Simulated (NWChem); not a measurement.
# AlNH₅Cl; SMILES of its parts N.[AlH2][Cl]

```xyz
8

Al    -0.8194    -0.4295     0.0000
H     -1.4911    -0.8317     1.3903
H     -1.4911    -0.8317    -1.3903
Cl     0.2583     1.4377     0.0000
N      0.8315    -1.6565     0.0000
H      1.4117    -1.4738    -0.8213
H      0.5990    -2.6514     0.0000
H      1.4117    -1.4738     0.8213
```
Atoms are numbered in this order, from 1.

Geometry: optimised at PBE0/def2-SVP.

Symmetry labels are those of Cs in the frame above (b1 and b2, or b-type labels, depend on it).

Problem. List the 4 lowest vertical singlet excitations and the 4 lowest triplet ones from B3LYP/6-31+G* (spherical d), TDA (NWChem).

Solution. 
```json
[
 {"state": "S1", "energy (eV)": "5.45", "oscillator strength": "0.003", "symmetry": "a\"", "leading excitation (squared amplitude)": "HOMO → LUMO (0.99)"},
 {"state": "S2", "energy (eV)": "6.27", "oscillator strength": "0.078", "symmetry": "a'", "leading excitation (squared amplitude)": "HOMO−1 → LUMO (0.99)"},
 {"state": "S3", "energy (eV)": "6.53", "oscillator strength": "0.023", "symmetry": "a\"", "leading excitation (squared amplitude)": "HOMO → LUMO+1 (0.51)"},
 {"state": "S4", "energy (eV)": "6.63", "oscillator strength": "0.000", "symmetry": "a\"", "leading excitation (squared amplitude)": "HOMO−2 → LUMO (0.52)"},
 {"state": "T1", "energy (eV)": "5.38", "oscillator strength": "spin-forbidden", "symmetry": "a\"", "leading excitation (squared amplitude)": "HOMO → LUMO (0.98)"},
 {"state": "T2", "energy (eV)": "6.07", "oscillator strength": "spin-forbidden", "symmetry": "a'", "leading excitation (squared amplitude)": "HOMO−1 → LUMO (0.98)"},
 {"state": "T3", "energy (eV)": "6.34", "oscillator strength": "spin-forbidden", "symmetry": "a\"", "leading excitation (squared amplitude)": "HOMO → LUMO+1 (0.79)"},
 {"state": "T4", "energy (eV)": "6.55", "oscillator strength": "spin-forbidden", "symmetry": "a\"", "leading excitation (squared amplitude)": "HOMO−2 → LUMO (0.85)"}
]
```
